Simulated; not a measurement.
Program: an electronic-structure code. Geometries: PBE0-D4/def2-TZVP. ΔE: electronic, gas phase. CCSD(T)/CBS is the MP2 limit (def2-TZVPP, def2-QZVPP) plus CCSD(T) − MP2 in def2-TZVPP, frozen cores. Functionals use def2-TZVPP. B3LYP here is the variant with VWN-RPA as its local correlation; programs differ in this. For Ga outer-core shells are correlated without core-valence functions, which leaves a few kJ/mol of doubt a bond. Scalar relativity is left out up to krypton. One conformer a species, not always the lowest.

Reaction (redistribution): `[CH3][Ga]([NH2])[NH2]` + `C[SiH](S)O[SiH3]` → `[NH2][Ga]([NH2])[SH]` + `C[SiH](C)O[SiH3]`

```tsv
level	ΔE (kcal/mol)	difference from CCSD(T)/CBS
PBE-D4	-5.8	0.2
r2SCAN-D4	-6.9	-0.9
PBE0-D4	-6.6	-0.6
ωB97X-V	-6.8	-0.8
B3LYP	-7.3	-1.3
MP2/def2-TZVPP	-6.2	-0.2
SCS-MP2/def2-TZVPP	-6.8	-0.8
HF/def2-QZVPP	-9.9	-3.9
HF/CBS(def2)	-9.8	-3.8
CCSD/CBS(def2)	-6.4	-0.4
CCSD(T)/CBS	-6.0	0
```

Largest T1 diagnostic among the species: 0.012.

In def2-TZVPP, CCSD(T) changes the Hartree–Fock value by +3.1 kcal/mol (the triples alone add +0.4 kcal/mol) and MP2 changes it by +3.7 kcal/mol. From PBE to PBE0 (25 % exact exchange), in def2-TZVPP and without D4, ΔE moves by −0.8 kcal/mol.

CCSD(T)/CBS has its own doubt, a few kJ/mol and more with outer-core shells, so smaller differences from it don't rank the levels.

Wall-clock times of runs on species here (9 to 15 atoms): PBE-D4/def2-TZVPP single point (4 runs), 1.8 to 6.5 s each on 2 to 4 threads, plus one NVIDIA H100 GPU for one of the runs; PBE0-D4/def2-TZVP vibrational analysis (2 runs), 1.8 to 2 min each on 4 threads. They ran on various AMD EPYC and Arm Neoverse processors (where recorded). Some hosts and some GPUs were shared with other jobs. The program was a development build.
